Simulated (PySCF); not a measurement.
**Removing the step error of a finite difference**

System: C₂H₉BO (SMILES CBC.O), singlet, at a GFN2-xTB geometry. Level: PySCF with CAMB3LYP/6-31G, polarisability. Sums are taken with unrounded values, so a last digit can differ.

Second differences of the energy in a field along z gave a polarisability along z of 40.362 bohr³ at step 0.005 and 40.419 bohr³ at step 0.02 (atomic units).

Q: Extrapolate to zero step.

A: The leading error of a symmetric difference goes as h², so A(h) = A0 + c h². Then c = (40.419 - (40.362))/(0.02² - 0.005²) = 153 (atomic units) and A0 = 40.362 - c × 0.005² = 40.358 bohr³. The analytic value from the same program and level is 40.358 bohr³: the smaller step missed it by 0.004, the extrapolation by 0.000.
